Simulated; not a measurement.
BH10NSi3, SMILES `BN([SiH3])[SiH2][SiH3]`. Total charge 0; spin multiplicity 1.

| atom | x (Å) | y (Å) | z (Å) |
| --- | --- | --- | --- |
| B1 | -1.517 | -0.332 | -0.622 |
| N2 | -0.177 | 0.062 | -0.785 |
| Si3 | 0.516 | 0.163 | -2.395 |
| Si4 | 0.853 | 0.423 | 0.598 |
| Si5 | -0.107 | -0.271 | 2.615 |
| H6 | -2.195 | -0.565 | -1.585 |
| H7 | -1.985 | -0.437 | 0.479 |
| H8 | 1.549 | 1.232 | -2.386 |
| H9 | 1.172 | -1.119 | -2.760 |
| H10 | -0.547 | 0.482 | -3.375 |
| H11 | 1.145 | 1.883 | 0.629 |
| H12 | 2.157 | -0.269 | 0.386 |
| H13 | 0.916 | -0.076 | 3.681 |
| H14 | -1.308 | 0.533 | 2.959 |
| H15 | -0.471 | -1.710 | 2.559 |

Question: What are the harmonic wavenumbers in cm⁻¹ at PBE0-D4/def2-TZVP (finite differences of forces, unscaled)? (An estimate is asked.)

Answer: Computed: 16, 57, 120, 167, 191, 218, 296, 359, 414, 429, 518, 587, 605, 690, 708, 752, 804, 831, 885, 931, 938, 940, 947, 953, 969, 1017, 1065, 1210, 1369, 2195, 2201, 2212, 2227, 2228, 2229, 2237, 2255, 2548, 2625.

Question: Is this a minimum?

Answer: Yes, all 39 modes are real.

Question: Give the ideal-gas thermochemistry at 298.15 K and 1 bar (rigid rotor, harmonic oscillator; point group C1, symmetry number 1).

Answer: Zero-point energy 250.9 kJ/mol; H(298) − E = 279.0 kJ/mol; entropy 410.8 J/(mol·K), of which translation 168.5, rotation 118.5, vibration 123.8; G(298) − E = 156.5 kJ/mol. Modes under 100 cm⁻¹ are hindered rotations or soft bends, so the harmonic entropy is rough.

Question: And at 400, 500, 600, 800 and 1000 K?

Answer: 
```tsv
T (K)	H − E (kJ/mol)	S (J/mol/K)	G − E (kJ/mol)
400	296.3	460.7	112.1
500	316.4	505.3	63.7
600	338.8	546.1	11.1
800	389.1	618.2	-105.5
1000	444.8	680.3	-235.5
```

Wall times of runs on this molecule (15 atoms): PBE0-D4/def2-TZVP relaxation, 1.9 min; PBE0-D4/def2-TZVP vibrational analysis, 5.3 min. They ran on 4 threads of Arm Neoverse V1. The hosts were shared, and the program was a development build.
